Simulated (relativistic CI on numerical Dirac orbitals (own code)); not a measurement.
# Line list: Electric-dipole lines, Fm XXIX

Computed by Dirac-Coulomb-Breit CI, orbitals from a KLI potential per configuration, model QED, unscaled Slater integrals (own radial code, finite nucleus).

CI space (outside the closed core [Kr] 4d10 4f14): 5s²5p⁶5d⁴, 5s²5p⁶5d³5f, 5s²5p⁵5d⁵, 5s²5p⁶5d³6s, 5s²5p⁶5d³5g, 5s5p⁶5d⁵, 5s²5p⁶5d³6p, 5s²5p⁶5d²5f6s, 5s5p⁶5d⁴5f, 5s²5p⁶5d²6s6p, 5s²5p⁶5d³6d, 5s²5p⁶5d²6s², 5s²5p⁶5d5f6s², 5s²5p⁶5d5g6s², 5s²5p⁶5d6s²6p, 5p⁶5d⁶, 5p⁵5d⁷. Double excitations out of closed p, d and f shells are left out; levels of such configurations are missing from the list, as are those of other unlisted configurations, and high levels can miss mixing partners.

```csv
λ vac (nm),Lower,Upper,A (s⁻¹),E lower (eV),E upper (eV)
6.3310,5s²5p⁶5d⁴ ³P0 [1],5s²5p⁵5d⁵ ³D°1 [156],2.84e+11,0.000,195.837
6.3329,5s²5p⁶5d⁴ ³P0 [1],5s²5p⁶5d³5f ³D°1 [155],4.16e+12,0.000,195.778
6.9136,5s²5p⁶5d⁴ ⁵D1 [2],5s²5p⁵5d⁵ ³F°2 [154],1.25e+11,16.151,195.486
6.9515,5s²5p⁶5d⁴ ⁵D1 [2],5s²5p⁶5d³5f ⁵G°2 [148],1.40e+11,16.151,194.509
6.9944,5s²5p⁶5d⁴ ³F4 [3],5s²5p⁶5d³5f ³D°3 [165],1.95e+11,19.817,197.079
7.0237,5s²5p⁶5d⁴ ³F4 [3],5s²5p⁶5d³5f ³F°3 [159],1.29e+11,19.817,196.341
7.0508,5s²5p⁶5d⁴ ³F3 [5],5s²5p⁶5d³5f ³D°3 [165],1.40e+11,21.235,197.079
7.0795,5s²5p⁶5d⁴ ³F4 [3],5s²5p⁵5d⁵ ³D°3 [151],2.10e+11,19.817,194.949
7.3684,5s²5p⁶5d⁴ ³H4 [8],5s²5p⁵5d⁵ ³G°5 [199],1.75e+11,35.872,204.136
7.4441,5s²5p⁶5d⁴ ³H5 [10],5s²5p⁵5d⁵ ³G°5 [199],2.50e+11,37.582,204.136
7.4919,5s²5p⁶5d⁴ ¹I6 [12],5s²5p⁵5d⁵ ³G°5 [199],2.51e+11,38.645,204.136
7.5379,5s²5p⁶5d⁴ ³H5 [10],5s²5p⁶5d³5f ³K°6 [188],1.18e+11,37.582,202.064
7.5672,5s²5p⁶5d⁴ ⁵D1 [2],5s²5p⁶5d³5f ³P°2 [88],1.69e+11,16.151,179.996
7.5869,5s²5p⁶5d⁴ ¹I6 [12],5s²5p⁶5d³5f ³K°6 [188],8.81e+10,38.645,202.064
7.5914,5s²5p⁶5d⁴ ¹I6 [12],5s²5p⁶5d³5f ³H°5 [187],1.73e+11,38.645,201.967
7.6323,5s²5p⁶5d⁴ ¹I6 [12],5s²5p⁶5d³5f ³K°7 [184],1.59e+11,38.645,201.093
7.6728,5s²5p⁶5d⁴ ³H5 [10],5s²5p⁶5d³5f ⁵G°4 [172],1.22e+11,37.582,199.171
7.7212,5s²5p⁶5d⁴ ³F3 [5],5s²5p⁶5d³5f ⁵H°4 [97],9.10e+10,21.235,181.811
7.7761,5s²5p⁶5d⁴ ¹I6 [12],5s²5p⁶5d³5f ³I°6 [169],1.05e+11,38.645,198.087
7.7869,5s²5p⁶5d⁴ ³F4 [3],5s²5p⁶5d³5f ³H°5 [85],8.56e+10,19.817,179.038
7.7957,5s²5p⁶5d⁴ ¹I6 [12],5s²5p⁶5d³5f ⁵G°5 [167],1.68e+11,38.645,197.688
7.9228,5s²5p⁶5d⁴ ¹I6 [12],5s²5p⁶5d³5f ³I°5 [152],1.23e+11,38.645,195.135
8.0046,5s²5p⁶5d⁴ ³F3 [5],5s²5p⁵5d⁵ ³D°2 [76],2.21e+11,21.235,176.126
8.0119,5s²5p⁶5d⁴ ⁵D2 [4],5s²5p⁵5d⁵ ³D°1 [74],2.22e+11,20.299,175.049
8.0208,5s²5p⁶5d⁴ ³F4 [3],5s²5p⁵5d⁵ ³F°3 [73],7.83e+10,19.817,174.396
8.0288,5s²5p⁶5d⁴ ³H5 [10],5s²5p⁵5d⁵ ¹G°4 [138],9.76e+10,37.582,192.007
8.0578,5s²5p⁶5d⁴ ³F4 [3],5s²5p⁵5d⁵ ³F°4 [71],1.02e+11,19.817,173.687
8.0596,5s²5p⁶5d⁴ ³F4 [3],5s²5p⁵5d⁵ ³F°3 [70],1.40e+11,19.817,173.651
8.1283,5s²5p⁶5d⁴ ⁵D1 [2],5s²5p⁵5d⁵ ⁵F°1 [62],1.53e+11,16.151,168.686
8.2259,5s²5p⁶5d⁴ ³P0 [1],5s²5p⁵5d⁵ ³D°1 [38],1.74e+11,0.000,150.725
```

Terms are leading LS components. Brackets give the number of a level in order of energy, since labels repeat. The list gives strong lines, with weight on those to low levels, without lines whose two gauges differ by over a factor of 2.5, among the lowest 200 of 2221 levels, so that lines to higher ones, which can be the strongest, are missing. Levels whose partners in the same complex of configurations lie outside the list can be far off, and so can their lines. Rates are taken at the computed energies, electric ones in the length gauge.

At this charge energies of transitions that change n are usually good to better than 1 %, and those within a shell (Δn = 0) to a few per cent. Terms inside the open d or f shell come out 10 to 20 % too wide with unscaled integrals.

LS names give the leading component of a level, which can be under half, so a name can repeat, a term be missing and a line seem to break the LS rules.

Cost: the run behind this took 3.6 s (wall time) on one thread of Intel Xeon Platinum 8259CL (Skylake/Cascade Lake). The host was shared, so the time is rough.
